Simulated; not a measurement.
Ionisation ladder of mendelevium, from Md XXIII to Md XLIV. Each ion is in the ground configuration listed by NIST, and IE = E(next ion) - E(this ion). Method: scalar-relativistic Kohn-Sham, LDA (Slater exchange, VWN5 correlation), spin-polarised, spherical densities, finite nucleus; open shells are filled with parallel spins first (spin-orbit coupling, left out, can overturn this in heavy ions); Fermi nuclear charge, rms radius 5.89 fm (estimated from 0.836 A^(1/3) + 0.57 fm); computed with a radial shooting solver on a logarithmic mesh with Libxc functionals.

species,configuration,E (hartree),"IE, Delta-SCF (eV)",-e(HOMO) (eV),HOMO,"IE, NIST (eV)",kind,error (eV)
Md XXIII,[Xe] 4f14 5d10 6s1,-35428.3325,493.38,482.71,6s up,486,theory,+7.4
Md XXIV,[Xe] 4f14 5d10,-35410.2012,666.95,651.02,5d,659,theory,+7.9
Md XXV,[Xe] 4f14 5d9,-35385.6913,700.04,683.97,5d down,690,theory,+10.0
Md XXVI,[Xe] 4f14 5d8,-35359.9655,733.42,717.24,5d down,723,theory,+10.4
Md XXVII,[Xe] 4f14 5d7,-35333.0128,767.06,750.78,5d down,760,theory,+7.1
Md XXVIII,[Xe] 4f14 5d6,-35304.8238,800.91,784.56,5d down,794,theory,+6.9
Md XXIX,[Xe] 4f14 5d5,-35275.3909,843.32,826.46,5d up,828,theory,+15.3
Md XXX,[Xe] 4f14 5d4,-35244.3996,878.47,861.49,5d up,885,theory,-6.5
Md XXXI,[Xe] 4f14 5d3,-35212.1163,913.90,896.81,5d up,920,theory,-6.1
Md XXXII,[Xe] 4f14 5d2,-35178.5311,949.56,932.38,5d up,958,theory,-8.4
Md XXXIII,[Xe] 4f14 5d1,-35143.6355,985.39,968.16,5d up,994,theory,-8.6
Md XXXIV,[Xe] 4f14,-35107.4230,1197.3,1179.1,5p,1160,theory,+37.3
Md XXXV,[Kr] 4d10 4f14 5s2 5p5,-35063.4226,1236.0,1217.7,5p down,1210,theory,+26.0
Md XXXVI,[Kr] 4d10 4f14 5s2 5p4,-35018.0019,1274.4,1256.4,5p down,1250,theory,+24.4
Md XXXVII,[Kr] 4d10 4f14 5s2 5p3,-34971.1688,1321.5,1302.8,5p up,1290,theory,+31.5
Md XXXVIII,[Kr] 4d10 4f14 5s2 5p2,-34922.6062,1361.0,1342.4,5p up,1430,theory,-69.0
Md XXXIX,[Kr] 4d10 4f14 5s2 5p1,-34872.5887,1400.4,1382.0,5p up,1480,theory,-79.6
Md XL,[Kr] 4d10 4f14 5s2,-34821.1265,1635.7,1615.6,5s,1620,theory,+15.7
Md XLI,[Kr] 4d10 4f14 5s1,-34761.0154,1682.2,1662.0,5s up,1660,theory,+22.2
Md XLII,[Kr] 4d10 4f14,-34699.1964,2003.3,1966.6,4f,1840,theory,+163.3
Md XLIII,[Kr] 4d10 4f13,-34625.5752,2079.1,2041.9,4f down,1930,theory,+149.1
Md XLIV,[Kr] 4d10 4f12,-34549.1703,2155.8,2118.2,4f down,2020,theory,+135.8

Reference values: NIST Atomic Spectra Database (exp. = measured, semi-emp. = semi-empirical, theory = theoretical value adopted there). The ionisation energy per charge of the ion left behind rises most, in proportion, at Md XXIV ([Xe] 4f14 5d10), from 21.451 to 27.789 eV. Open shells are spherical and high-spin; term and fine-structure splittings are not resolved. Spin-orbit splitting is averaged out at the scalar-relativistic level.

Time and hardware: 23 timed runs behind this took 0.2 to 0.3 s of wall time each (median 0.26 s), on one thread (processor not recorded).
